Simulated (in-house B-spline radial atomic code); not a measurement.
Ionisation energies along the 7-electron series, configuration [He] 2s2 2p3, as differences of self-consistent energies. NIST's values go from ground level to ground level; the uncertainty of those that are theory runs from under 0.1 % in few-electron ions to several per cent in heavy many-electron ones. Computed with a radial B-spline atomic code at the basis-set limit: non-relativistic Hartree-Fock, average of the configuration, point nuclei.

This level leaves out relativity, spin-orbit splitting included, which matters for heavy ions.

```
  ion  configuration after  ionisation energy (eV)  IE/(q+1)² (eV)  -ε less Coulomb ΔSCF (eV)  tabulated value (eV)    tabulated kind  computed minus tabulated (eV)
Rn79+         [He] 2s2 2p2                 22606.9          3.5323                     1.6195                 22990  tabulated theory                           -383
Fr80+         [He] 2s2 2p2                 23165.0          3.5307                     1.6195                 23570  tabulated theory                           -405
Ra81+         [He] 2s2 2p2                       ?               ?                          ?                     ?  tabulated theory                              ?
Ac82+         [He] 2s2 2p2                       ?               ?                          ?                     ?  tabulated theory                              ?
Th83+         [He] 2s2 2p2                 24880.3          3.5261                     1.6196                 25360  tabulated theory                           -480
Pa84+         [He] 2s2 2p2                 25465.7          3.5247                     1.6197                 25970  tabulated theory                           -504
 U85+         [He] 2s2 2p2                 26057.9          3.5232                     1.6197                 26590  tabulated theory                           -532
```

(1) Fill in the row of Ra81+.

(2) Fill in the row of Ac82+.

## Answers

(1) ionisation energy (eV): 23730.0; IE/(q+1)² (eV): 3.5291; -ε less Coulomb ΔSCF (eV): 1.6196; tabulated value (eV): 24160; computed minus tabulated (eV): -430.

(2) ionisation energy (eV): 24301.8; IE/(q+1)² (eV): 3.5276; -ε less Coulomb ΔSCF (eV): 1.6196; tabulated value (eV): 24760; computed minus tabulated (eV): -458.

Run times: 14 timed runs behind this took 0.02 to 0.08 s of wall time each (median 0.04 s), on one thread (processor not recorded).
